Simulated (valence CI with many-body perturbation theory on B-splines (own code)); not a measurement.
The numbers below are computed, except where a source is named.
## From CI to CI+MBPT in Fr13+

Level of theory: valence CI with perturbative core correlation (CI+MBPT): six valence electrons over a frozen Dirac-Fock core [Xe] 4f14, radial functions for each j: 7 s, 7 p, 8 d, 6 f, 4 g, 1 h, with the one-electron correlation potential Σ1, the two-electron term Σ2, the three-electron term Σ3, Breit, model QED; selected CI, second order for the rest, scaled by the run's own slope (own B-spline code, finite nucleus).

No measured spectrum was set against this ion. As an estimate, terms of the open shell hold to 2 to 4 % of their energy, and close levels can change places. Core correlation moves these levels by up to 2600 cm⁻¹, and in measured spectra 5 to 20 % of such shifts remained as error; rates that hang on mixing are uncertain with them. Not all symmetries were solved, so the list stops early. Among the levels kept, up to 790 cm⁻¹ of a level comes from second order outside the variational space, and about a tenth of that is noise between levels of different J, which matters for small intervals. Only levels of the ground parity were solved; by the run's estimate the other parity begins above the list, which can be wrong where configurations are misplaced.

Each rung adds one term. CI alone is the Dirac-Coulomb CI over the frozen core; QED comes last and gives the full result, which names the levels. Energies are above (5d3/2^4 5d5/2^2) J=4 on the same rung, in cm⁻¹.

Levels are named by their leading jj configuration (3d3/2^4 stands for four electrons in 3d with j = 3/2), which in mixed levels can hold well under half, so a name can repeat and another be missing.

| Level | CI alone |
| --- | --- |
| (5d3/2^4 5d5/2^2) J=2 | 10278 |
| (5d3/2^4 5d5/2^2) J=0 | 27771 |
| (5d3/2^3 5d5/2^3) J=3 | 33907 |
| (5d3/2^3 5d5/2^3) J=4 | 41729 |
| (5d3/2^3 5d5/2^3) J=1 | 40094 |
| (5d3/2^3 5d5/2^3) J=5 | 53909 |

Q: What do these energies become with core correlation, Breit and QED?

A: (5d3/2^4 5d5/2^2) J=2 10233 (-45); (5d3/2^4 5d5/2^2) J=0 29405 (+1634); (5d3/2^3 5d5/2^3) J=3 35643 (+1736); (5d3/2^3 5d5/2^3) J=4 42178 (+449); (5d3/2^3 5d5/2^3) J=1 42189 (+2095); (5d3/2^3 5d5/2^3) J=5 53298 (-611).

Q: How does the ionisation energy move along the ladder, and which term matters most?

A: CI alone 266.31, + Σ1 268.07, + Σ2 270.14, + Σ3 270.25, + Breit 270.20, + QED 270.22 eV. The largest step is Σ2, 2.06 eV. NIST lists 269 ± 3 eV (theoretical).

Timing: the run behind this took 46 min (wall time) on one thread of Intel Xeon at 2.3 GHz. The host was shared with other jobs, which can slow a run.
